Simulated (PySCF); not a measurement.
## Identify the compound

Molecular formula: C2H10BN. Simulated spectra:

¹H NMR (600 MHz, computed): δ 3.15 (br s, 1H), 2.50 (s, 6H), 2.08 (br, 3H).

¹³C{¹H} NMR (computed): δ 48.0 (CH3, 2C).

PySCF calculation with J: B3LYP/pcJ-1 (spin–dipole term only in couplings to heteroatoms), shieldings: GIAO PBE/pcSseg-2 and geometry from PBE0-D3(BJ)/def2-SVP; no solvent, one conformer, relativity neglected, equivalent nuclei averaged.

Scale: TMS for ¹H (σ = 31.18 ppm), ¹³C (σ = 179.39 ppm) (reference shieldings calculated alike).

Task: Which of these isomers gave the spectra?
A. C[BH2-][NH2+]C
B. [BH3-][NH+](C)C
C. [BH3-][NH2+]CC

Result: B. 

- 1 carbon signal for 2 carbons: some carbons are equivalent by symmetry or fast rotation.
- Carbon types of the structure: 2 × CH3, leaving 4 H on heteroatoms.
- δC 48.0: methyl carbon bonded to N; pulled downfield by the heteroatom.
- δH 3.15: hydrogen on a donor nitrogen of a Lewis adduct; exchangeable; this is the value without hydrogen bonding to other molecules.
- δH 2.50: hydrogen on a methyl carbon bonded to N; its carbon carries N, hence the downfield position.
- δH 2.08: hydrogen on a boron bonded to N.

The others: C[BH2-][NH2+]C would give 2 carbon signals, not 1; [BH3-][NH2+]CC would give 2 carbon signals, not 1.

OH and NH positions are those of a molecule without intermolecular hydrogen bonds; in solution they move with solvent, concentration and temperature, and exchange usually removes their couplings. Hydrogens on boron are broadened and split by ¹¹B (spin 3/2, 80 %) and 10B (spin 3). Shifts are as computed, not scaled to solution data. Of 1211 compounds with measured shifts, 218 miss one by over three times the rms of a fit or turn the order of signals round; such compounds aren't used in these exercises. Couplings to exchangeable protons are dropped.

Wall times with 14 atoms in the input: B3LYP/pcJ-1 indirect spin-spin coupling, 13 s; PBE/pcSseg-2 NMR shielding (3 runs), 31 to 44 s each. They ran on one thread (processor not recorded). Each time covers all that its run computed.
